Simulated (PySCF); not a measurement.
Isomers of C6H13F, one GFN2-xTB conformer each. Single-point energies are computed at PBE0/pcSseg-1 (PySCF, gas phase, no added dispersion term), electronic only.

| SMILES | GFN2-xTB relative energy (kcal/mol) |
| --- | --- |
| CCC(C)(C)CF | 2.8 |
| CCCC[C@H](C)F | 2.3 |
| CC(C)C(C)(C)F | 0.0 |
| CCCC(C)(C)F | 0.1 |
| CC[C@@H](C)[C@@H](C)F | 2.8 |
| CC(C)(C)CCF | 2.2 |
| CC(C)[C@@H](C)CF | 3.8 |

Conformers: `[CH3:1][CH2:2][C:3]([CH3:4])([CH3:5])[CH2:6][F:7]` with C1–C2–C3–C4 180°, C2–C3–C6–F7 55°; `[CH3:1][CH2:2][CH2:3][CH2:4][C@H:5]([CH3:6])[F:7]` with C1–C2–C3–C4 180°, C2–C3–C4–C5 180°, C3–C4–C5–C6 -178°; `[CH3:1][CH:2]([CH3:3])[C:4]([CH3:5])([CH3:6])[F:7]` with C1–C2–C4–C5 -60°; `[CH3:1][CH2:2][CH2:3][C:4]([CH3:5])([CH3:6])[F:7]` with C1–C2–C3–C4 -172°, C2–C3–C4–C5 179°; `[CH3:1][CH2:2][C@@H:3]([CH3:4])[C@@H:5]([CH3:6])[F:7]` with C1–C2–C3–C4 -67°, C2–C3–C5–C6 55°; `[CH3:1][C:2]([CH3:3])([CH3:4])[CH2:5][CH2:6][F:7]` with C2–C5–C6–F7 180°; `[CH3:1][CH:2]([CH3:3])[C@@H:4]([CH3:5])[CH2:6][F:7]` with C1–C2–C4–C5 161°, C2–C4–C6–F7 166°.

Problem. What does PBE0/pcSseg-1 give for the same structures?

Solution. 
```csv
SMILES,PBE0/pcSseg-1 E (Eh),PBE0/pcSseg-1 (kcal/mol),GFN2-xTB (kcal/mol),point group
CCCC(C)(C)F,-335.89637,0.0,0.1,C1
CC(C)C(C)(C)F,-335.89596,0.3,0.0,C1
CCCC[C@H](C)F,-335.89173,2.9,2.3,C1
CC[C@@H](C)[C@@H](C)F,-335.88946,4.3,2.8,C1
CCC(C)(C)CF,-335.88678,6.0,2.8,C1
CC(C)(C)CCF,-335.88452,7.4,2.2,Cs
CC(C)[C@@H](C)CF,-335.88298,8.4,3.8,C1
```

GFN2-xTB puts CC(C)C(C)(C)F lowest instead; measured from each level's own lowest isomer, the values differ by up to 5.2 kcal/mol (CC(C)(C)CCF: 2.2 against 7.4). Neighbours under 2.5 kcal/mol apart (CCCC(C)(C)F and CC(C)C(C)(C)F; CCCC[C@H](C)F and CC[C@@H](C)[C@@H](C)F; CC[C@@H](C)[C@@H](C)F and CCC(C)(C)CF; CCC(C)(C)CF and CC(C)(C)CCF; others) can change places with a better method, another conformer or zero-point energy.

Problem. Which frontier levels, dipoles and rotational constants go with these structures?

Solution. 
```
               SMILES  HOMO (eV, PBE0/pcSseg-1)  LUMO (eV)  dipole (D)      A, B, C (MHz)
          CCCC(C)(C)F                     -8.72       1.37        1.77   4306, 1443, 1409
        CC(C)C(C)(C)F                     -8.67       1.37        1.80   3110, 2224, 1852
        CCCC[C@H](C)F                     -8.71       1.51        1.78  6687, 1012, 926.7
CC[C@@H](C)[C@@H](C)F                     -8.66       1.39        1.87   3303, 1980, 1454
          CCC(C)(C)CF                     -8.72       1.35        1.67   2665, 2322, 1749
          CC(C)(C)CCF                     -8.77       1.19        2.02   4188, 1385, 1368
     CC(C)[C@@H](C)CF                     -8.70       1.30        1.93   3457, 1667, 1463
```

Time and hardware: 7 timed runs behind this (PBE0/pcSseg-1 NMR shielding; inputs of 20 atoms) took 14 s to 3.2 min of wall time each (median 36 s), on one thread of various AMD EPYC, Arm Neoverse and Intel Xeon processors (where recorded). Some hosts were shared with other jobs, which can slow a run.
